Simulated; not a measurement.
The numbers below are computed, except where a source is named.
Species: No45+. Configuration: [Kr] 4d10 4f11. Level of theory: scalar-relativistic Kohn-Sham, LDA (Slater exchange, VWN5 correlation), spin-polarised, spherical densities, finite nucleus; open shells are filled with parallel spins first (spin-orbit coupling, left out, can overturn this in heavy ions); Fermi nuclear charge, rms radius 5.9 fm (estimated from 0.836 A^(1/3) + 0.57 fm) (a radial shooting solver on a logarithmic mesh with Libxc functionals).

Radial electron density D(r) = 4 pi r^2 rho(r):

r (bohr)  D(r) (e/bohr)  spin D(r)
0.001845          73.89  -0.000504
0.002346          91.79  -0.000609
0.002982          110.8  -0.000712
0.003791          129.0  -0.000801
0.004819          143.7  -0.000873
0.006127          152.0  -0.000946
0.007788          151.6   -0.00109
0.009901          143.7   -0.00145
0.01259           134.0   -0.00225
0.016             132.6   -0.00364
0.02034           148.2   -0.00540
0.02586           178.1   -0.00615
0.03287           202.9   -0.00202
0.04179           200.4     0.0185
0.05312           174.6     0.0947
0.06753           162.9      0.352
0.08585           185.1       1.11
0.1091            197.1       2.92
0.1387            158.9       6.18
0.1764            120.8       10.2
0.2242            129.4       12.6
0.285             126.3       10.9
0.3624            73.92       6.22
0.4606            22.78       2.11
0.5856            3.332      0.371
0.7444           0.2007     0.0279
0.9464         0.004096   0.000702

D(r) has 4 maxima, at r = 0.00685, 0.0365, 0.103, 0.251 bohr, and minima at 0.0147, 0.0649, 0.187 bohr, inside which lie 1.82, 10.75, 30.55 electrons.

Timing: the calculation behind this took 0.2 s of wall time on one thread (processor not recorded).
